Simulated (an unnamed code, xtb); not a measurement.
Molecule: WO$_{3}$, net charge 0, singlet state. SMILES: [W](=[O])(=[O])=[O]

Atoms: W1, O2, O3, O4. Bonds: W1-O2, W1-O3, W1-O4.

Optimised bond lengths (Å) and angles (degrees) at several levels: GFN-FF with xtb; GFN1-xTB with xtb; B3LYP-D3(BJ)/def2-TZVP with the unnamed code.

```csv
coordinate,GFN-FF,GFN1-xTB,B3LYP-D3(BJ)/def2-TZVP
W1-O2,1.755,1.693,1.728
O2-W1-O3,120.0,115.6,107.6
```
